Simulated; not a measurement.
Reactions of `CB[SiH](O)I`.

Isolated molecules relaxed with PBE0-D4/def2-TZVP; ΔE leaves out vibrations. CCSD(T)/CBS adds triple-zeta CCSD(T) − MP2 to the extrapolated MP2 energy (def2 sets, frozen cores). This one scheme is used for every species, atoms too. Functionals use def2-TZVPP. Open shells (•) are unrestricted, without spin–orbit coupling. Spin–orbit coupling would lower the free atoms: a little for B, C, O, Si; strongly for I. def2 core potentials past Kr. Bonds to I are less sure, by a few kJ/mol each and by 10 to 20 or more in all where they break to atoms, as the def2 sets lack core-valence functions. Each species was taken in one conformer, which may not be the lowest. Close contacts that the SMILES don't draw, and that count in the energies: S···B 2.13 Å in `CB[SiH](O)S`.

```tsv
reaction	PBE0-D4 (eV)	ωB97M-V (eV)	HF/CBS(def2) (eV)	MP2/CBS(def2) (eV)
`CB[SiH](O)I` + H–F → `O[SiH](F)I` + `BC`	-1.46	-1.69	-2.06	-1.63
`CB[SiH](O)I` + SiH₄ → `CB[SiH](O)[SiH3]` + HI	1.09	1.17	1.22	1.35
`CB[SiH](O)I` + `O[SiH](O)F` → `CBO[SiH](O)F` + `O[SiH2]I`	-1.42	-1.57	-1.85	-1.54
`CB[SiH](O)I` + `BNC` → `BN(C)BC` + `O[SiH2]I`	-0.96	-1.10	-1.27	-1.15
`CB[SiH](O)I` + H₂O → `CBO` + `O[SiH2]I`	-1.51	-1.67	-1.90	-1.59
`CB[SiH](O)I` → B• + C• + 6 H• + I• + O• + Si•	40.14	40.14	30.04	40.88
`CB[SiH](O)I` + H₂S → `CB[SiH](O)S` + HI	0.36	0.41	0.94	0.47
`CB[SiH](O)I` + `CF` → `O[SiH](I)CF` + `BC`	0.16	0.02	-0.06	0.06
`CB[SiH](O)I` → `CB(O)[SiH2]I`	-0.49	-0.46	-0.43	-0.40
```

**Question.** Give the CCSD(T)/CBS values in the same order. (An estimate is asked.)

**Answer.** The program gave: -1.60, 1.18, -1.52, -1.09, -1.57, 40.17, 0.49, 0.08, -0.44 eV.

Largest T1 diagnostic: 0.014, for B•.

Wall-clock times of runs on species here (2 to 14 atoms): PBE0-D4/def2-TZVPP single point (19 runs), 0.15 to 14 s each; wB97M-V/def2-TZVPP single point (19 runs), 0.55 to 20 s each; PBE0-D4/def2-TZVP relaxation (19 runs), 0.6 s to 1.9 min each; PBE0-D4/def2-TZVP vibrational analysis (12 runs), 0.8 s to 1.7 min each. They ran on 2 to 4 threads of various AMD EPYC, Arm Neoverse and Intel Xeon processors (where recorded). Some hosts were shared with other jobs. The program was a development build.
